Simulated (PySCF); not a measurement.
A mixed set of molecules. Computed, not measured: PySCF 2.14.0, density-fitted response routines, TDDFT CAM-B3LYP/def2-SVPD, vertical, gas phase, core orbitals frozen in the response. Geometries: GFN2-xTB; one conformer of each isolated species. Triplets are in the Tamm–Dancoff approximation. Ions are computed without counter-ions or solvent.

**Question.** Rank by computed lowest singlet excitation energy, lowest first.
A. `FC=C1C=C[SiH2]C=C1`
B. `C(=C\[SiH3])/C(F)=C/C#C`
C. `CSC1=PC(Cl)=PC=C1`
D. `CCC[PH2+]CC#N`
E. `CC(C)S(=O)(=O)O`

**Answer.** C (3.60 eV), B (4.72 eV), A (5.19 eV), D (7.53 eV), E (7.97 eV).

```tsv
SMILES	S1 (eV)	f (S1)	HOMO (eV)	first f ≥ 0.01 (nm)	α (au)	T1 (eV)	S1 mainly
CSc1ccpc(Cl)p1	3.60	0.033	-7.56	345	149.3	2.49	H→L (49%)
C#C/C=C(F)/C=C/[SiH3]	4.72	0.985	-7.92	263	117.1	2.60	H→L (95%)
FC=C1C=C[SiH2]C=C1	5.19	0.493	-7.83	239	100.1	2.82	H→L (86%)
CCC[PH2+]CC#N	7.53	0.000	-15.49	157	79.3	6.32	H→L+1 (29%)
CC(C)S(=O)(=O)O	7.97	0.011	-10.43	155	66.3	7.67	H→L (84%)
```

H and L stand for HOMO and LUMO.

- `CSc1ccpc(Cl)p1`: Löwdin shares by element: HOMO sulfur 36%, phosphorus 24%, carbon 12% or more (atoms not listed hold the other 27%); LUMO phosphorus 36%, carbon 36% or more (atoms not listed hold the other 28%).
- `C#C/C=C(F)/C=C/[SiH3]`: Löwdin shares by element: HOMO carbon 65% or more (atoms not listed hold the other 35%); LUMO carbon 65% or more (atoms not listed hold the other 35%).
- `FC=C1C=C[SiH2]C=C1`: Löwdin shares by element: HOMO carbon 61% or more (atoms not listed hold the other 39%); LUMO carbon 61% or more (atoms not listed hold the other 39%).
- `CCC[PH2+]CC#N`: Löwdin shares by element: HOMO carbon 43% or more, nitrogen 38% (atoms not listed hold the other 19%); LUMO phosphorus 35%, hydrogen 24% or more, carbon 12% or more (atoms not listed hold the other 29%).
- `CC(C)S(=O)(=O)O`: Löwdin shares by element: HOMO oxygen 88%, sulfur 5%; LUMO sulfur 33%, oxygen 20% or more, hydrogen 18% or more (atoms not listed hold the other 29%).

Timing: 5 timed runs behind this (TDDFT CAM-B3LYP/def2-SVPD; inputs of 14 to 18 atoms) took 51 s to 1.7 min of wall time each (median 61 s), on one thread of various Arm Neoverse and Intel Xeon processors (where recorded). Some hosts were shared with other jobs, which can slow a run.
